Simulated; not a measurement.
Q: Ionisation of neutral polonium, [Hg] 6p4, to [Hg] 6p3 as the strength of local exchange is varied. All-electron calculation, non-relativistic Kohn-Sham, Slater X-alpha exchange (alpha = 2/3 is LDA exchange), no correlation, spin-polarised, spherical densities, point nucleus; open shells are filled with parallel spins first (spin-orbit coupling, left out, can overturn this in heavy ions); relativity is left out, which matters for an element this heavy. Program: a radial shooting solver on a logarithmic mesh with Libxc functionals.

| alpha | E(Po) (hartree) | exchange (hartree) | IE (eV) | -e of the level emptied (eV) | <r> of it (bohr) |
|---|---|---|---|---|---|
| 0.558 | -20604.0493 | -299.6378 | 6.483 | 3.407 (6p) | 3.046 |
| 0.598 | -20625.5402 | -321.4587 | 6.737 | 3.643 (6p) | 3.010 |
| 0.612 | -20633.0674 | -329.1067 | 6.828 | 3.728 (6p) | 2.998 |
| 0.667 | -20662.6655 | -359.2067 | 7.189 | 4.067 (6p) | 2.952 |
| 0.71 | -20685.8360 | -382.7992 | 7.479 | 4.341 (6p) | 2.917 |
| 0.819 | -20744.6884 | -442.8387 | 8.240 | 5.069 (6p) | 2.835 |
| ? | -20605.6604 | -301.2728 | 6.502 | 3.424 (6p) | 3.043 |

Which alpha was used in the last row?

A: alpha = 0.561. NIST Atomic Spectra Database: 8.418 eV (measured). The central value is not met in this range of alpha. Relativity is left out here, which matters for elements this heavy. Open shells are spherical and high-spin; term and fine-structure splittings are not resolved.

Cost: 14 timed runs behind this took 0.29 to 0.32 s of wall time each (median 0.3 s), on one thread (processor not recorded).
